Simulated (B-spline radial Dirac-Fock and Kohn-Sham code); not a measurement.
**Magnetic form factor of the 5d shell of Am¹⁹⁺**

System: the Am¹⁹⁺ ion, [Xe] 4f14 5d8.

Method: relativistic Hartree-Fock (Dirac-Fock) wave functions, averaged over the configuration. Computed with a radial atomic solver. ⟨j_K⟩ is the integral of the 5d radial density with the spherical Bessel function j_K(4πsr), s = sin θ/λ.

```csv
s (Å⁻¹),⟨j0⟩,⟨j2⟩,⟨j4⟩
0,1.0000,0.0000,0.0000
0.05,0.9881,0.0047,0.0000
0.1,0.9532,0.0185,0.0001
0.15,0.8974,0.0402,0.0006
0.2,0.8239,0.0680,0.0018
0.25,0.7367,0.0996,0.0041
0.3,0.6406,0.1325,0.0080
0.35,0.5404,0.1642,0.0137
0.4,0.4406,0.1926,0.0215
0.45,0.3453,0.2157,0.0312
0.5,0.2578,0.2322,0.0426
0.6,0.1154,0.2433,0.0688
0.7,0.0224,0.2266,0.0955
0.8,-0.0244,0.1894,0.1174
0.9,-0.0356,0.1418,0.1308
1,-0.0246,0.0935,0.1337
1.1,-0.0036,0.0519,0.1267
1.2,0.0184,0.0206,0.1120
1.4,0.0468,-0.0091,0.0711
1.6,0.0491,-0.0074,0.0324
```

Radial moments of the shell: ⟨r²⟩ = 0.6473, ⟨r⁴⟩ = 0.5918, ⟨r⁶⟩ = 0.7076 in powers of bohr.
